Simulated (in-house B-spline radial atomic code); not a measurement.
Ionisation energies with and without relativity, with size and susceptibility from the Dirac run. Dirac energy differences include first-order Breit, QED and recoil terms. NIST's values go from ground level to ground level; the uncertainty of those that are theory runs from under 0.1 % in few-electron ions to several per cent in heavy many-electron ones. Computed with an all-electron radial atomic-structure program (B-spline basis): non-relativistic Hartree-Fock and Dirac-Hartree-Fock, averages of the configuration (point nuclei without relativity, finite nuclei with it).

For ions that NIST doesn't list, the configuration is carried over from the isoelectronic series.

Some pairs differ by more than the removed electron.

```csv
ion,configuration,configuration after,ionisation non-relativistic (eV),ionisation Dirac Breit and QED (eV),tabulated value (eV),radius at density 0.001 (bohr),diamagnetic susceptibility (10⁻⁶ cm³/mol)
Al+,[Ne] 3s2,[Ne] 3s1,17.523,17.551,18.82855,3.938,-13.641
Ar+,[Ne] 3s2 3p5,[Ne] 3s2 3p4,27.418,27.400,27.62967,3.427,-15.935
Ca+,[Ar] 4s1,[Ne] 3s2 3p6,11.311,11.352,11.87172,4.349,-24.609
Cr+,[Ar] 3d5,[Ar] 3d4,13.580,13.471,16.48631,3.498,-17.14
Fe+,[Ar] 3d6 4s1,[Ar] 3d6,?,?,?,?,?
Mo+,[Kr] 4d5,[Kr] 4d4,?,?,?,?,?
Xe+,[Kr] 4d10 5s2 5p5,[Kr] 4d10 5s2 5p4,?,?,?,?,?
Lu+,[Xe] 4f14 6s2,[Xe] 4f14 6s1,11.798,12.597,14.13,4.743,-46.193
Hf+,[Xe] 4f14 5d1 6s2,[Xe] 4f14 5d2,10.322,13.584,14.61,4.676,-46.43
Bh+,[Rn] 5f14 6d4 7s2,[Rn] 5f14 6d4 7s1,12.592,16.694,17.5,4.424,-57.591
Mc+,[Rn] 5f14 6d10 7s2 7p2,[Rn] 5f14 6d10 7s2 7p1,13.548,14.543,-,4.465,-62.36
```

Question: Fill in the row of Fe+.

Answer: ionisation non-relativistic (eV): 14.744; ionisation Dirac Breit and QED (eV): 14.904; tabulated value (eV): 16.19921; radius at density 0.001 (bohr): 3.912; diamagnetic susceptibility (10⁻⁶ cm³/mol): -20.255.

Question: Fill in the row of Mo+.

Answer: ionisation non-relativistic (eV): 13.963; ionisation Dirac Breit and QED (eV): 13.706; tabulated value (eV): 16.16; radius at density 0.001 (bohr): 3.949; diamagnetic susceptibility (10⁻⁶ cm³/mol): -30.593.

Question: Fill in the row of Xe+.

Answer: ionisation non-relativistic (eV): 20.805; ionisation Dirac Breit and QED (eV): 20.874; tabulated value (eV): 20.975; radius at density 0.001 (bohr): 4.13; diamagnetic susceptibility (10⁻⁶ cm³/mol): -40.546.

Timing: 44 timed runs behind this needed 0.03 to 3.2 s of wall time each (median 0.51 s), on one thread (processor not recorded).
